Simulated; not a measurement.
`CB[SiH2]Cl` + `N#COCO` → `CBOCO` + `N#C[SiH2]Cl`  (formal exchange of groups at a B–Si bond)

Computed with an electronic-structure code on PBE0-D4/def2-TZVP structures; ΔE is electronic, products minus reactants. CBS: MP2 limit from def2 TZ/QZ plus the TZ coupled-cluster correction, frozen cores. Functionals use def2-TZVPP. Each species was taken in one conformer, which may not be the lowest.

(1) Is it downhill or uphill in electronic energy at CCSD(T)/CBS, and by how much? (Estimate.)

(2) What do these levels give: BHLYP-D4, ωB97X-V, r2SCANh, CCSD(T)/def2-TZVPP, SCS-MP2/def2-QZVPP, MP2/CBS(def2)? (Estimate.)

Largest T1 diagnostic among the species: 0.014.

Answers

(1) Computed: Downhill: ΔE = -2.97 eV.

(2) The calculation gave: BHLYP-D4 -2.91, ωB97X-V -2.80, r2SCANh -2.77, CCSD(T)/def2-TZVPP -2.96, SCS-MP2/def2-QZVPP -3.06, MP2/CBS(def2) -3.08 eV.

From r2SCAN to r2SCAN0 (25 % exact exchange), in def2-TZVPP and without D4, ΔE moves by −0.04 eV. Leaving LDA and LC-ωPBE aside and taking each functional with its dispersion term where it has one, the values, not all of them listed here, spread over 0.35 eV, from B2PLYP to revPBE-D4.

Wall-clock times of runs on species here (6 to 12 atoms): revPBE-D4/def2-TZVPP single point (4 runs), 1.4 to 3.1 s each; PBE0-D4/def2-TZVP vibrational analysis (4 runs), 52 s to 3 min each. They ran on 2 to 4 threads of Arm Neoverse V1 (where recorded). Some hosts were shared, so the times are rough. The program was a development build.
